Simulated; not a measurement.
Reaction (formal exchange of groups at a C–Se bond): `O/C=C(/Cl)[SeH]` + CH₄ → `C/C(Cl)=C\O` + H₂Se

Program: an electronic-structure code. Geometries: PBE0-D4/def2-TZVP. ΔE: electronic, gas phase. CCSD(T)/CBS is the MP2 limit (def2-TZVPP, def2-QZVPP) plus CCSD(T) − MP2 in def2-TZVPP, frozen cores. This one scheme is used for every species. Double bonds are as drawn, so ΔE can hold a change between cis and trans. For Se outer-core shells are correlated without core-valence functions, which leaves a few kJ/mol of doubt a bond. Scalar relativity is left out up to krypton. One conformer a species, not always the lowest.

```csv
species,CCSD/def2-SVP energy (Eh)
`O/C=C(/Cl)[SeH]`,-3011.93065
CH₄,-40.35331
`C/C(Cl)=C\O`,-651.32988
H₂Se,-2400.96539
```

**Question.** Work out ΔE.

**Answer.** ΔE = (-651.32988) + (-2400.96539) − (-3011.93065) − (-40.35331) = -0.01131 Eh = -29.7 kJ/mol. CCSD(T)/CBS gives -14.5 kJ/mol.

Largest T1 diagnostic among the species: 0.011.

Leaving LDA and LC-ωPBE aside and taking each functional with its dispersion term where it has one, the values, not all of them listed here, spread over 11.1 kJ/mol, from CAM-B3LYP-D4 to BLYP-D4. LDA lies −7.6 kJ/mol from PBE without D4. From r2SCAN to r2SCAN0 (25 % exact exchange), in def2-TZVPP and without D4, ΔE moves by −4.0 kJ/mol. In def2-TZVPP, CCSD(T) changes the Hartree–Fock value by +12.2 kJ/mol (the triples alone add +3.0 kJ/mol) and MP2 changes it by +19.1 kJ/mol.

Wall-clock times of runs on species here (3 to 10 atoms): BLYP-D4/def2-TZVPP single point (4 runs), 0.25 to 3.4 s each; PBE0-D4/def2-TZVP vibrational analysis (4 runs), 1.7 s to 2.3 min each. They ran on 2 to 4 threads of various AMD EPYC, Arm Neoverse and Intel Xeon processors (where recorded). Some hosts were shared with other jobs. The program was a development build.
